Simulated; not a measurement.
Reactions of AlBrH4O2Si, SMILES `[OH][Al]([Br])[O][SiH3]`.

Isolated molecules relaxed with PBE0-D4/def2-TZVP; ΔE leaves out vibrations. CBS: MP2 limit from def2 TZ/QZ plus the TZ coupled-cluster correction, frozen cores. This one scheme is used for every species. DFT in def2-TZVPP. For As, Br, Ga outer-core shells are correlated without core-valence functions, which leaves a few kJ/mol of doubt a bond. Scalar relativity is left out up to krypton. Each species was taken in one conformer, which may not be the lowest.

```json
{"reaction": "`[OH][Al]([Br])[O][SiH3]` + `OC(F)[SiH3]` → `FC([SiH3])O[SiH3]` + `[OH][Al]([OH])[Br]`", "CCSD(T)/CBS(def2) (kcal/mol)": "6.1"}
{"reaction": "`[OH][Al]([Br])[O][SiH3]` + `NCN[SiH3]` → `NC([SiH3])N[SiH3]` + `[OH][Al]([OH])[Br]`", "CCSD(T)/CBS(def2) (kcal/mol)": "32.3"}
{"reaction": "`[OH][Al]([Br])[O][SiH3]` + `N[Si](N)(O)Cl` → `[OH][Al]([OH])[O][SiH3]` + `N[Si](N)(Cl)Br`", "CCSD(T)/CBS(def2) (kcal/mol)": "?"}
{"reaction": "`[OH][Al]([Br])[O][SiH3]` + `[NH2][Ga]([F])[Cl]` → `[OH][Al]([F])[Br]` + `[NH2][Ga]([Cl])[O][SiH3]`", "CCSD(T)/CBS(def2) (kcal/mol)": "-4.0"}
{"reaction": "`[OH][Al]([Br])[O][SiH3]` + `C[AsH]C` → `C[As](C)[SiH3]` + `[OH][Al]([OH])[Br]`", "CCSD(T)/CBS(def2) (kcal/mol)": "18.9"}
{"reaction": "`[OH][Al]([Br])[O][SiH3]` + `[SiH3]C1=CN1` → `[SiH3]C1=CN1[SiH3]` + `[OH][Al]([OH])[Br]`", "CCSD(T)/CBS(def2) (kcal/mol)": "?"}
{"reaction": "`[OH][Al]([Br])[O][SiH3]` + `C[O][AlH][Br]` → `C[O][Al]([OH])[Br]` + `[SiH3][O][AlH][Br]`", "CCSD(T)/CBS(def2) (kcal/mol)": "0.5"}
{"reaction": "`[OH][Al]([Br])[O][SiH3]` + `COB(N)Br` → `C[O][Al]([OH])[O][SiH3]` + `NB(Br)Br`", "CCSD(T)/CBS(def2) (kcal/mol)": "18.6"}
{"reaction": "`[OH][Al]([Br])[O][SiH3]` + `COCS` → `COCS[SiH3]` + `[OH][Al]([OH])[Br]`", "CCSD(T)/CBS(def2) (kcal/mol)": "?"}
{"reaction": "`[OH][Al]([Br])[O][SiH3]` + `[CH3][Ga]([SH])[Br]` → `[OH][Al]([SH])[O][SiH3]` + `[CH3][Ga]([Br])[Br]`", "CCSD(T)/CBS(def2) (kcal/mol)": "3.2"}
```

(1) Fill in the missing values. (An estimate is asked.)

Largest T1 diagnostic: 0.014, for `[SiH3]C1=CN1[SiH3]`.

## Answers

(1) Computed: `[OH][Al]([Br])[O][SiH3]` + `N[Si](N)(O)Cl` → `[OH][Al]([OH])[O][SiH3]` + `N[Si](N)(Cl)Br`: +9.4 kcal/mol; `[OH][Al]([Br])[O][SiH3]` + `[SiH3]C1=CN1` → `[SiH3]C1=CN1[SiH3]` + `[OH][Al]([OH])[Br]`: +19.6 kcal/mol; `[OH][Al]([Br])[O][SiH3]` + `COCS` → `COCS[SiH3]` + `[OH][Al]([OH])[Br]`: +11.9 kcal/mol.

Wall times of runs on species here (5 to 15 atoms): PBE0-D4/def2-TZVPP single point (27 runs), 1.1 to 10 s each on 2 to 4 threads, plus one NVIDIA H100 GPU for 2 of the runs; PBE0-D4/def2-TZVP relaxation (27 runs), 12 to 92 s each on 2 to 4 threads, plus one NVIDIA H100 GPU for 5 of the runs; CCSD(T)/def2-TZVPP single point (27 runs), 2.3 s to 4.1 min each on 2 to 4 threads, plus one NVIDIA H100 GPU for 7 of the runs; PBE0-D4/def2-TZVP vibrational analysis (19 runs), 53 s to 3.1 min each on 2 to 4 threads, plus one NVIDIA H100 GPU for 2 of the runs. They ran on various AMD EPYC, Arm Neoverse and Intel Xeon processors (where recorded). Some hosts and some GPUs were shared, so the times are rough. The program was a development build.
